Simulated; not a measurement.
## A geometry optimisation of C2H3BrF− with r2SCAN-D4/def2-SVPD

The starting geometry of this gas-phase singlet was optimised with GFN2-xTB.

```tsv
atom	x (Å)	y (Å)	z (Å)
C	0.7406	0.0641	0.9714
C	0.4229	0.6411	-0.2433
Br	-2.7835	1.2537	-0.1751
F	0.9806	1.9014	-0.6714
H	0.4083	0.0166	-1.1385
H	1.2241	0.7780	1.6594
H	-0.7214	0.8785	-0.0737
```

Q: Predict what it relaxes into with r2SCAN-D4/def2-SVPD.

A: It loosens into C2H3F + Br, which stay close as a complex (formulas without charges). Contacts that open: C2–H7 (1.18 → 2.07 Å). Contacts that close: C1–H7 (1.97 → 1.09 Å).

The energy falls by 2.81 eV over 44 steps:

| step | E − E(last) (eV) |
| --- | --- |
| 1 | 2.809 |
| 6 | 2.645 |
| 11 | 0.736 |
| 15 | 0.095 |
| 20 | 0.031 |
| 25 | 0.018 |
| 30 | 0.003 |
| 34 | 0.001 |
| 39 | 0.000 |
| 44 | 0.000 |

Final geometry (Å):

| atom | x (Å) | y (Å) | z (Å) |
| --- | --- | --- | --- |
| C | 0.5528 | 0.9998 | 0.9498 |
| C | 0.4752 | 0.7519 | -0.3538 |
| Br | -3.0316 | 0.3096 | -1.1960 |
| F | 1.6032 | 0.7024 | -1.1153 |
| H | -0.4527 | 0.5715 | -0.9183 |
| H | 1.5067 | 1.1707 | 1.4528 |
| H | -0.3822 | 1.0276 | 1.5097 |

No frequencies were run, so the end isn't proven a minimum. Run with an electronic-structure code, 2.4 min on 2 threads of Arm Neoverse V1, on a shared host.
